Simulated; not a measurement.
Saddle point of CH$_{5}$BS$_{2}$, closed shell (CH₅BS₂ ([CH3][B]([SH])[SH]) → CH₃BS ([CH3][B][S]) + H₂S; bonds formed: S2–H4; bonds broken: B1–S2, S3–H4), PBE0-D4/def2-TZVP structure:

```tsv
atom	x (Å)	y (Å)	z (Å)
B1	-0.3638	-0.2979	-0.1662
S2	0.7229	0.7564	-1.5682
S3	-1.8025	-0.7305	-0.9907
H4	-0.6036	0.3252	-2.0528
C5	0.3055	-0.4730	1.2239
H6	0.2949	1.9679	-1.1700
H7	1.2575	-1.0072	1.1376
H8	-0.3439	-1.0333	1.8986
H9	0.5331	0.4923	1.6879
```

Energies are electronic, without zero-point energy. Barriers and step energies count from the start structure reached by relaxing down the imaginary mode; all methods use the PBE0-D4 structures, on which another method's saddle can fall below an end. Basis: def2-TZVPP, with def2-QZVPP for the basis limit; cores frozen in the correlated methods. B3LYP uses VWN-RPA correlation. Extrapolation: Hartree–Fock as exp(−7.88 √X), correlation as X^−2.97.

```json
{"method": "SPW92", "barrier (kJ/mol)": "?", "step energy (kJ/mol)": "130.8"}
{"method": "PBE-D4", "barrier (kJ/mol)": "158.5", "step energy (kJ/mol)": "107.9"}
{"method": "BLYP-D4", "barrier (kJ/mol)": "166.8", "step energy (kJ/mol)": "88.6"}
{"method": "r2SCAN-D4", "barrier (kJ/mol)": "172.7", "step energy (kJ/mol)": "108.4"}
{"method": "B97M-V", "barrier (kJ/mol)": "?", "step energy (kJ/mol)": "98.3"}
{"method": "PBE0-D4", "barrier (kJ/mol)": "177.0", "step energy (kJ/mol)": "114.9"}
{"method": "B3LYP-D4", "barrier (kJ/mol)": "181.7", "step energy (kJ/mol)": "96.1"}
{"method": "r2SCAN0-D4", "barrier (kJ/mol)": "185.0", "step energy (kJ/mol)": "113.7"}
{"method": "BHLYP-D4", "barrier (kJ/mol)": "204.2", "step energy (kJ/mol)": "104.0"}
{"method": "CAM-B3LYP-D4", "barrier (kJ/mol)": "193.4", "step energy (kJ/mol)": "101.3"}
{"method": "wB97X-V", "barrier (kJ/mol)": "196.6", "step energy (kJ/mol)": "110.6"}
{"method": "wB97M-V", "barrier (kJ/mol)": "188.3", "step energy (kJ/mol)": "102.0"}
{"method": "B2PLYP", "barrier (kJ/mol)": "183.6", "step energy (kJ/mol)": "92.8"}
{"method": "PBE-QIDH", "barrier (kJ/mol)": "187.2", "step energy (kJ/mol)": "114.4"}
{"method": "RPA on PBE", "barrier (kJ/mol)": "184.3", "step energy (kJ/mol)": "92.0"}
{"method": "HF", "barrier (kJ/mol)": "237.9", "step energy (kJ/mol)": "87.8"}
{"method": "MP2", "barrier (kJ/mol)": "?", "step energy (kJ/mol)": "100.0"}
{"method": "CCSD", "barrier (kJ/mol)": "199.6", "step energy (kJ/mol)": "97.8"}
{"method": "CCSD(T)", "barrier (kJ/mol)": "187.4", "step energy (kJ/mol)": "96.6"}
```

Problem. Fill in the withheld barriers. (Judge from chemistry; the value comes from the calculation.)

Solution. By the calculation: MP2 180.8; SPW92 150.1; B97M-V 184.6 kJ/mol. Each is the energy of the saddle less that of the start structure, by the same method.

For comparison, the barrier by CCSD(T) at an estimated basis limit (MP2 extrapolated from triple and quadruple zeta, plus CCSD(T) − MP2 in triple zeta) is 184.4 kJ/mol.

T1 diagnostic: at most 0.017.

Labels in which every atom is bracketed show which atoms are joined, not bond orders.

For scale, one of the runs: CCSD(T)/def2-TZVPP, 216 basis functions, launched by `dft run in.yaml --threads 4 --pin off --events-out ev --progress --plain --max-ram 9574MiB`. Time: 38 s of wall clock on 4 CPU threads of an Arm Neoverse V2; the host was shared. Peak host memory: 3 GiB.
